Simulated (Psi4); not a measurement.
I$_{3}$Pb, charge -1, quintet, geometry from GFN2-xTB of the parent state (such geometries of metal compounds can be far from the true shape) (a higher spin typed on purpose: for a closed-shell molecule this is an excited state) (core potentials on I, Pb) (a gas-phase anion, which may not be bound at this level); Psi4 with TPSS/def2-SV(P).

Psi4 was given this input:
```
memory 2 GB

molecule mol {
-1 5
  Pb   -0.008011   -0.009412    0.810548
  I     0.428983   -2.525290   -0.443200
  I     1.982873    1.637600   -0.379501
  I    -2.399462    0.902252   -0.431354
}

set basis def2-sv(p)
set reference uks

energy('tpss')
print_variables()
```

What does Psi4 print? Leave out banner, timings and long lists.


```
   => Loading Basis Set <=

    Name: DEF2-SV(P)
    Role: ORBITAL
    Keyword: BASIS

    !!!  WARNING: ECP capability is in beta. Please check occupations closely.  !!!

         ---------------------------------------------------------
                                   SCF
               by Justin Turney, Rob Parrish, Andy Simmonett
                          and Daniel G. A. Smith
                              UKS Reference
         ---------------------------------------------------------

  ==> Geometry <==

    Molecular point group: c1
    Full point group: C1

    Geometry (in Angstrom), charge = -1, multiplicity = 5:

       Center              X                  Y                   Z               Mass
    ------------   -----------------  -----------------  -----------------  -----------------
         PB          -0.007852602664    -0.009226005129     0.794529601302   207.976652500000
         I            0.429141397336    -2.525104005129    -0.459218398698   126.904471900000
         I            1.983031397336     1.637785994871    -0.395519398698   126.904471900000
         I           -2.399303602664     0.902437994871    -0.447372398698   126.904471900000

  Running in c1 symmetry.

  Rotational constants: A =      0.01158  B =      0.01158  C =      0.00673 [cm^-1]
  Rotational constants: A =    347.06932  B =    347.06931  C =    201.65588 [MHz]
  Nuclear repulsion =  530.207097809775632

  Charge       = -1
  Multiplicity = 5
  Electrons    = 98
  Nalpha       = 51
  Nbeta        = 47

  ==> Algorithm <==

  SCF Algorithm Type is DF.
  DIIS enabled.
  MOM disabled.
  Fractional occupation disabled.
  Guess Type is SAD.
  Energy threshold   = 1.00e-06
  Density threshold  = 1.00e-06
  Integral threshold = 1.00e-12

  ==> Primary Basis <==

  Basis Set: DEF2-SV(P)
    Blend: DEF2-SV(P)
    Number of shells: 40
    Number of basis functions: 104
    Number of Cartesian functions: 112
    Spherical Harmonics?: true
    Max angular momentum: 2

  Core potential: DEF2-SV(P)
    Number of shells: 16
    Number of ECP primitives: 105
    Number of ECP core electrons: 144
    Max angular momentum: 3

  ==> DFT Potential <==

   => LibXC <=

    Version 7.1.2
    S. Lehtola, C. Steigemann, M. J. T. Oliveira, and M. A. L. Marques,  SoftwareX 7, 1–5 (2018) (10.1016/j.softx.2017.11.002)

   => Composite Functional: TPSS <=

    TPSS Meta-GGA XC Functional

    J. Tao, et al., Phys. Rev. Lett., 91, 146401, 2003

[...]
   @DF-UKS iter  89: -1085.55502476431661   -9.34770e-03   6.21963e-04 ADIIS/DIIS
   @DF-UKS iter  90: -1085.55726313588502   -2.23837e-03   5.17323e-04 ADIIS/DIIS
   @DF-UKS iter  91: -1085.56061630716408   -3.35317e-03   2.57613e-04 ADIIS/DIIS
   @DF-UKS iter  92: -1085.55656935992624    4.04695e-03   5.64608e-04 ADIIS/DIIS
   @DF-UKS iter  93: -1085.55339997570377    3.16938e-03   7.16258e-04 ADIIS/DIIS
   @DF-UKS iter  94: -1085.55542782690236   -2.02785e-03   6.29662e-04 ADIIS/DIIS
   @DF-UKS iter  95: -1085.55558722556589   -1.59399e-04   6.15020e-04 ADIIS/DIIS
   @DF-UKS iter  96: -1085.55418526248945    1.40196e-03   6.83228e-04 ADIIS/DIIS
   @DF-UKS iter  97: -1085.55620177274614   -2.01651e-03   5.90915e-04 ADIIS/DIIS
   @DF-UKS iter  98: -1085.55633438045379   -1.32608e-04   5.80527e-04 ADIIS/DIIS
   @DF-UKS iter  99: -1085.54809987980434    8.23450e-03   8.53164e-04 ADIIS/DIIS
   @DF-UKS iter 100: -1085.55623061620554   -8.13074e-03   5.87476e-04 ADIIS/DIIS

PsiException: Could not converge SCF iterations in 100 iterations.

  Failed to converge.

Traceback (most recent call last):
  File "psi4", line 375, in <module>
  File "<string>", line 25, in <module>
  File "site-packages/psi4/driver/driver.py", line 533, in energy
  File "site-packages/psi4/driver/procrouting/proc.py", line 2760, in run_scf
  File "site-packages/psi4/driver/procrouting/proc.py", line 2047, in scf_helper
  File "site-packages/psi4/driver/procrouting/scf_proc/scf_iterator.py", line 93, in scf_compute_energy
  File "site-packages/psi4/driver/procrouting/scf_proc/scf_iterator.py", line 86, in scf_compute_energy
  File "site-packages/psi4/driver/procrouting/scf_proc/scf_iterator.py", line 609, in scf_iterate

psi4.driver.p4util.exceptions.SCFConvergenceError: Could not converge SCF iterations in 100 iterations.

Printing out the relevant lines from the Psithon --> Python processed input file:
      I    -2.399462    0.902252   -0.431354
    ""","mol")
    core.IO.set_default_namespace("mol")
    core.set_global_option("BASIS", "def2-sv(p)")
    core.set_global_option("REFERENCE", "uks")
--> energy('tpss')
    print_variables()

!-------------------------------------------------------!
!                                                       !
!  Could not converge SCF iterations in 100 iterations. !
!                                                       !
!-------------------------------------------------------!
```

The run did not converge; its last values are not results.
